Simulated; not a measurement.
`C=N[SiH2]Cl` + `[NH2][AlH2]` → `[AlH2][NH][SiH2]Cl` + `C=N` at 600 K and 1 bar (ligand exchange at the Si–N bond).

Isolated molecules relaxed with PBE0-D4/def2-TZVP; ΔE leaves out vibrations. CBS: MP2 limit from def2 TZ/QZ plus the TZ coupled-cluster correction, frozen cores. This one scheme is used for every species. One conformer a species, not always the lowest.

```
             species  CCSD(T)/CBS energy (Eh)  H − E (kJ/mol)  S (J/(mol·K))
       `C=N[SiH2]Cl`               -844.05696           178.8          383.6
       `[NH2][AlH2]`               -299.14566           138.4          304.9
`[AlH2][NH][SiH2]Cl`              -1048.68684           188.4          435.9
               `C=N`                -94.52360           129.6          259.4
```

H − E and S are ideal-gas, rigid-rotor, harmonic terms from PBE0-D4/def2-TZVP, for one conformer and one mirror image of each species. 1 Eh = 2625.50 kJ/mol, R = 8.31446 J/(mol·K).

Question: By hand: ΔE, ΔH, ΔS and ΔG.

Answer: ΔE = (-1048.68684) + (-94.52360) − (-844.05696) − (-299.14566) = -0.00782 Eh = -20.5 kJ/mol. Δ(H − E) = 188.4 + 129.6 − 178.8 − 138.4 = 0.8, so ΔH = -19.7 kJ/mol. ΔS = 435.9 + 259.4 − 383.6 − 304.9 = 6.8 J/(mol·K). ΔG = -19.7 − 600 × (6.8)/1000 = -23.8 kJ/mol.

Question: By hand: the equilibrium constant, and the temperature at which ΔG would vanish if ΔH and ΔS stayed fixed.

Answer: log₁₀ K = −ΔG/(RT ln 10) = 2.1. ΔH and −TΔS have one sign here, so there is no such temperature.

The number of gas molecules stays the same, so ΔS is small and ΔH decides. A doubt of 5 kJ/mol in ΔE shifts log₁₀ K by 0.4 here. Other conformers and mirror images would add mixing entropy, several J/(mol·K) or more a flexible species. Modes under 60 cm⁻¹, often nearly free rotors, make the harmonic entropy too high. These are equilibria of isolated gas molecules and say nothing of rates. Largest T1 diagnostic: 0.012 (customary marks: 0.02 for closed shells, 0.045 for open ones).

ΔS is within the doubt of such terms, so its sign, and with it that verdict, could turn.

Wall times of runs on species here (5 to 9 atoms): PBE0-D4/def2-TZVP relaxation (4 runs), 8.5 to 37 s each; PBE0-D4/def2-TZVP vibrational analysis (4 runs), 11 s to 2.3 min each. They ran on 2 threads of Arm Neoverse V1 or Arm Neoverse V2 (where recorded). Some hosts were shared, and the program was a development build.
